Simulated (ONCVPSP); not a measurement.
What one change does to a pseudopotential (polonium (Po), ONCV)

```
Element                 : Po
Generator               : ONCVPSP 4.0.1
Type                    : optimised norm-conserving Vanderbilt (ONCV)
Functional              : PBE
Relativity              : scalar-relativistic
Frozen core             : [Kr] 4d10 4f14
Valence charge          : 24
Reference configuration : 5s2 5p6 5d10 6s2 6p4
Partial waves           : 5s+6s: rc 1.45 bohr, ncon 4, nbas 7, qcut 8.4 1/bohr, 2 projectors; 5p+6p: rc 1.15 bohr, ncon 4, nbas 7, qcut 11.7 1/bohr, 2 projectors; 5d: rc 1.15 bohr, ncon 3, nbas 8, qcut 11.6 1/bohr, local
Local potential         : the d channel
Core correction         : polynomial model core, fcfact 0.35
```

All-electron outer shells of the reference configuration (PBE, scalar-relativistic, ld1.x):

```
shell  level (eV)  outermost node (bohr)  outermost maximum (bohr)
   4d     -458.93                   0.18                      0.38
   4f     -173.13                      –                      0.34
   5s     -171.91                   0.43                      0.76
   5p     -106.19                   0.47                      0.83
   5d      -33.23                   0.50                      0.99
   6s      -16.91                   0.96                      1.79
   6p       -5.62                   1.11                      2.30
```

Change: all radii but the core radius scaled by about 0.85 (s 1.22, p 0.98, d 0.98 bohr).

Cutoffs: the cutoffs (Ha) at which the residual kinetic energy of the hardest occupied pseudo-wave falls to 1 and 0.1 mHa per electron; they do not see the model core or the augmentation charge, which bear on the density cutoff. Errors are all-electron minus pseudo energies relative to the spin-unpolarised reference configuration.

**Question.** Predict the effect on cutoff, ghosts and configuration errors.

**Answer.** The potential gets harder (53 Ha and 61 Ha → 59 Ha and 80 Ha); the lowest positive-energy flag moves from s at 9.9 eV to none; of the 4 tests that both files solve, the error grows in 1 and shrinks in 0 by more than 15 % and 0.3 meV (median size 15.1 → 17.5 meV); neither file shows a bound ghost. A smaller radius makes the pseudo-wave follow the all-electron one further in, where it bends more sharply, so more plane waves are needed.

| quantity | base | changed |
| --- | --- | --- |
| cutoff, loose | 53 Ha | 59 Ha |
| cutoff, tight | 61 Ha | 80 Ha |
| loose cutoff by channel | s 29 Ha, p 53 Ha, d 41 Ha | s 34 Ha, p 59 Ha, d 44 Ha |
| bound ghosts | none | none |
| GHOST(+) flags under 300 eV | s at 9.9 eV | none |
| error for 5s2 5p6 5d10 6s2 6p3, meV [ΔE 9.21 eV] | -3.7 | -3.8 |
| error for 5s2 5p6 5d10 6s2 6p2, meV [ΔE 26.21 eV] | -11 | -11 |
| error for 5s2 5p6 5d10 6s2 6p1, meV [ΔE 51.71 eV] | -20 | -23 |
| error for 5s2 5p6 5d10 6s2 6p0, meV [ΔE 86.31 eV] | -29 | -40 |
| rms error of d²Exc/dni dnj with the model core, mHa | 1.77 | 1.06 |

Two timed runs behind this took 4.9 s of wall time each, on one thread (processor not recorded).
